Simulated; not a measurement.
Consider the formal exchange of groups at a C–Al bond: `[CH3][Al]([OH])[AlH2]` + `C/C=C\C` → `C/C=C\CC` + `[OH][AlH][AlH2]`.

Gas-phase electronic energies from the program, PBE0-D4/def2-TZVP geometries. CCSD(T)/CBS is the MP2 limit (def2-TZVPP, def2-QZVPP) plus CCSD(T) − MP2 in def2-TZVPP, frozen cores. Double bonds are as drawn, so ΔE can hold a change between cis and trans. DFT in def2-TZVPP. B3LYP here is the variant with VWN-RPA as its local correlation; programs differ in this. Each species was taken in one conformer, which may not be the lowest.

Task: Is it downhill or uphill in electronic energy at CCSD(T)/CBS, and by how much? (An estimate is asked.)

Result: The calculation gave: Uphill: ΔE = +43.7 kJ/mol.

Task: What do these levels give: PBE0-D4, PBE, B3LYP, r2SCAN0, BHLYP, CAM-B3LYP, LC-ωPBE, HF/def2-SVP, CCSD/def2-SVP, MP2/def2-TZVPP, CCSD(T)/def2-TZVPP, SCS-MP2/def2-QZVPP? (Estimate.)

Result: The calculation gave: PBE0-D4 45.7, PBE 50.1, B3LYP 47.2, r2SCAN0 48.3, BHLYP 42.8, CAM-B3LYP 44.0, LC-ωPBE 45.4, HF/def2-SVP 30.3, CCSD/def2-SVP 29.5, MP2/def2-TZVPP 43.4, CCSD(T)/def2-TZVPP 42.2, SCS-MP2/def2-QZVPP 40.8 kJ/mol.

Task: What do rigid-rotor, harmonic-oscillator terms from PBE0-D4/def2-TZVP frequencies (298.15 K, 1 bar) make of the CCSD(T)/CBS value? (Estimate.)

Result: The calculation gave: ΔZPE = +0.1 kJ/mol, ΔH = +41.2 kJ/mol, ΔS = -19 J/(mol·K), ΔG = +47.0 kJ/mol. Modes under 50 cm⁻¹ make the entropy rough.

Largest T1 diagnostic among the species: 0.013.

In def2-TZVPP, CCSD(T) changes the Hartree–Fock value by +7.3 kJ/mol (the triples alone add +1.2 kJ/mol) and MP2 changes it by +8.5 kJ/mol. Leaving LDA and LC-ωPBE aside and taking each functional with its dispersion term where it has one, the values, not all of them listed here, spread over 11.1 kJ/mol, from B97M-V to r2SCAN-D4. LDA lies −4.1 kJ/mol from PBE without D4. From PBE to PBE0 (25 % exact exchange), in def2-TZVPP and without D4, ΔE moves by −3.1 kJ/mol.

Wall-clock times of runs on species here (7 to 15 atoms): PBE0-D4/def2-TZVPP single point (4 runs), 1.8 to 3.9 s each; CCSD(T)/def2-SVP single point (4 runs), 0.9 to 7.5 s each; r2SCAN-D4/def2-TZVPP single point (4 runs), 3.5 to 6.5 s each; MP2/def2-QZVPP single point (4 runs), 11 to 34 s each; PBE0-D4/def2-TZVP relaxation (4 runs), 21 s to 3.6 min each; PBE0-D4/def2-TZVP vibrational analysis (4 runs), 55 s to 4.2 min each. They ran on 2 to 4 threads of various Arm Neoverse and Intel Xeon processors. The hosts were shared with other jobs. The program was a development build.
